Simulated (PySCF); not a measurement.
CH₉FOSi₃.
Bonds: F1–C2, C2–Si3, Si3–O4, O4–Si5, Si5–Si6. Hydrogens: H7, H8 on C2; H9, H10 on Si3; H11, H12 on Si5; H13, H14, H15 on Si6.

The same species was optimised twice, with GFN2-xTB and with PBE0-D3(BJ)/def2-SVP (PySCF), and the same property calculations (PySCF, gas phase) were run on both structures.

```
        coordinate  GFN2-xTB  PBE0-D3(BJ)/def2-SVP  change
        Si3–O4 (Å)     1.607                 1.656  +0.049
       Si5–Si6 (Å)     2.303                 2.349  +0.046
        O4–Si5 (Å)     1.644                 1.672  +0.028
        C2–Si3 (Å)     1.917                 1.895  -0.022
         F1–C2 (Å)     1.385                 1.388  +0.003
    Si3–O4–Si5 (°)     154.3                 138.1   -16.2
    O4–Si5–Si6 (°)     108.8                 110.9    +2.1
     F1–C2–Si3 (°)     109.8                 107.7    -2.1
     C2–Si3–O4 (°)     108.7                 107.5    -1.2
  F1–C2–Si3–O4 (°)       -56                   -54      +2
 C2–Si3–O4–Si5 (°)        29                    52     +23
Si3–O4–Si5–Si6 (°)        67                    41     -26
```

Rotational constants: A = 2537, B = 990.8, C = 846.7 MHz (GFN2-xTB) against A = 2371, B = 1138, C = 959.8 MHz (PBE0-D3(BJ)/def2-SVP). Point groups within 0.08 Å: C1 and C1.

On the GFN2-xTB structure: HOMO (eV) -8.11 [PBE0/pcSseg-1]; LUMO (eV) -0.50 [PBE0/pcSseg-1]; dipole (D) 1.30 [PBE0/pcSseg-1]; GIAO shielding of F1 (ppm) 477.7 [PBE0/pcSseg-1]; GIAO shielding of C2 (ppm) 106.2 [PBE0/pcSseg-1]; GIAO shielding of Si3 (ppm) 379.7 [PBE0/pcSseg-1]; GIAO shielding of O4 (ppm) 337.5 [PBE0/pcSseg-1]; GIAO shielding of Si5 (ppm) 371.0 [PBE0/pcSseg-1]; GIAO shielding of Si6 (ppm) 471.1 [PBE0/pcSseg-1].

Q: What do these properties become on the PBE0-D3(BJ)/def2-SVP structure?

A: 
```csv
property,level,on GFN2-xTB,on PBE0-D3(BJ)/def2-SVP,change
HOMO (eV),PBE0/pcSseg-1,-8.11,-7.91,+0.20
LUMO (eV),PBE0/pcSseg-1,-0.50,-0.37,+0.13
dipole (D),PBE0/pcSseg-1,1.30,1.65,+0.35
"energy, GFN2-xTB geometry as zero (kcal/mol)",PBE0/pcSseg-1,0.0,-4.8,-4.8
GIAO shielding of F1 (ppm),PBE0/pcSseg-1,477.7,474.1,-3.6
GIAO shielding of C2 (ppm),PBE0/pcSseg-1,106.2,105.7,-0.5
GIAO shielding of Si3 (ppm),PBE0/pcSseg-1,379.7,373.1,-6.6
GIAO shielding of O4 (ppm),PBE0/pcSseg-1,337.5,331.1,-6.4
GIAO shielding of Si5 (ppm),PBE0/pcSseg-1,371.0,368.6,-2.4
GIAO shielding of Si6 (ppm),PBE0/pcSseg-1,471.1,460.1,-11.0
```

The heavy atoms differ by 0.242 Å rms after alignment. Among bonds between heavy atoms Si3–O4 changes most (+0.049 Å). Changes are differences of the printed values. Neither structure is proved a minimum here.

Conformer computed: `[F:1][CH2:2][SiH2:3][O:4][SiH2:5][SiH3:6]`: F1–C2–Si3–O4 -54°, C2–Si3–O4–Si5 52°, Si3–O4–Si5–Si6 41°.

Wall-clock times with 15 atoms in the input: PBE0/pcSseg-1 NMR shielding (2 runs), 15 to 16 s each on one thread (processor not recorded); PBE0-D3(BJ)/def2-SVP geometry optimisation, 2.2 min on one thread of Arm Neoverse V1. Each time covers all that its run computed. Some hosts were shared with other jobs.
